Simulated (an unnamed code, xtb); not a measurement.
Two isomers of C5H4Cl3F

We compare X, `F/C(CCl)=C(Cl)/C=C\Cl`, a singlet, with Y, `C=C(F)/C=C/C(Cl)(Cl)Cl`, a singlet. Both are isolated molecules in the gas phase, relaxed with r2SCAN-D4/def2-SVP; the shapes shown needn't be the lowest conformers.

X (Å):

```json
{"atom": "C", "x (Å)": "-0.3138", "y (Å)": "-2.9251", "z (Å)": "-0.1934"}
{"atom": "C", "x (Å)": "-1.4654", "y (Å)": "-1.9997", "z (Å)": "-0.2707"}
{"atom": "C", "x (Å)": "0.9079", "y (Å)": "-2.6628", "z (Å)": "0.3245"}
{"atom": "C", "x (Å)": "1.4202", "y (Å)": "-1.3956", "z (Å)": "0.8373"}
{"atom": "C", "x (Å)": "1.4479", "y (Å)": "-0.1933", "z (Å)": "0.2347"}
{"atom": "Cl", "x (Å)": "-2.0295", "y (Å)": "-1.7831", "z (Å)": "-1.9756"}
{"atom": "Cl", "x (Å)": "2.0232", "y (Å)": "-3.9956", "z (Å)": "0.4978"}
{"atom": "Cl", "x (Å)": "0.8228", "y (Å)": "0.1448", "z (Å)": "-1.3354"}
{"atom": "F", "x (Å)": "-0.6004", "y (Å)": "-4.1560", "z (Å)": "-0.6166"}
{"atom": "H", "x (Å)": "-1.2209", "y (Å)": "-1.0125", "z (Å)": "0.1368"}
{"atom": "H", "x (Å)": "-2.3182", "y (Å)": "-2.4306", "z (Å)": "0.2764"}
{"atom": "H", "x (Å)": "1.9225", "y (Å)": "-1.4521", "z (Å)": "1.8111"}
{"atom": "H", "x (Å)": "1.8933", "y (Å)": "0.6775", "z (Å)": "0.7228"}
```

Y (Å):

```xyz
13

C     1.6479   -3.8794    0.1086
C     1.6277   -2.5503   -0.0778
C     0.4748   -1.6879    0.0820
C     0.5263   -0.3593   -0.1229
C    -0.6095    0.5929    0.0189
Cl   -0.1619    1.8378    1.2474
Cl   -0.8587    1.4250   -1.5637
Cl   -2.1421   -0.1790    0.5121
F     2.7528   -1.9133   -0.4468
H     0.7364   -4.3976    0.4078
H     2.5681   -4.4479   -0.0365
H    -0.4589   -2.1710    0.3822
H     1.4620    0.1220   -0.4235
```

Question: Which of the two would you expect CCSD(T)/def2-SVP + ΔMP2/def2-TZVPP electronic energies to favour?

Answer: Too close to call at this level: CCSD(T)/def2-SVP + ΔMP2/def2-TZVPP gives E(Y) − E(X) = +7.88 kJ/mol.

The same difference at several levels:

```
                             level            geometry  E(Y) − E(X) (kJ/mol)  departure from the last row (kJ/mol)  job, with rough time for the two
                          GFN2-xTB            GFN2-xTB                   +5.81                                 −2.07                      optimisation
                         HF/STO-3G            GFN2-xTB                  +31.40                                +23.52              single point, 0.48 s
      r2SCAN-D4/def2-SVP//GFN2-xTB            GFN2-xTB                   +2.69                                 −5.19               single point, 4.6 s
                r2SCAN-D4/def2-SVP  r2SCAN-D4/def2-SVP                   +5.75                                 −2.13                optimisation, 38 s
                       HF/def2-SVP  r2SCAN-D4/def2-SVP                  +10.63                                 +2.75           part of the CCSD(T) run
                      MP2/def2-SVP  r2SCAN-D4/def2-SVP                   +4.42                                 −3.46           part of the CCSD(T) run
                  CCSD(T)/def2-SVP  r2SCAN-D4/def2-SVP                   +4.97                                 −2.90                      single point
CCSD(T)/def2-SVP + ΔMP2/def2-TZVPP  r2SCAN-D4/def2-SVP                   +7.88                                                   single point, 1.8 min
```

As drawn, both hold the same kinds of bond in the same numbers.

The largest departure from CCSD(T)/def2-SVP + ΔMP2/def2-TZVPP is that of HF/STO-3G, 23.52 kJ/mol. The last row adds to CCSD(T) the change of the MP2 difference between the two basis sets, here +2.90 kJ/mol.

With thermal terms from frequencies at re-optimised GFN2-xTB minima (ideal gas, soft modes damped towards free rotors, one conformer each, 298.15 K, 1 atm): the zero-point term adds −3.05 kJ/mol; ΔH is +5.49 and ΔG +4.90 kJ/mol.

The correlated steps freeze 21 core orbitals. Run with the unnamed code, xtb 6.7.1; the last row on 4 threads of Arm Neoverse V2 on a shared host.
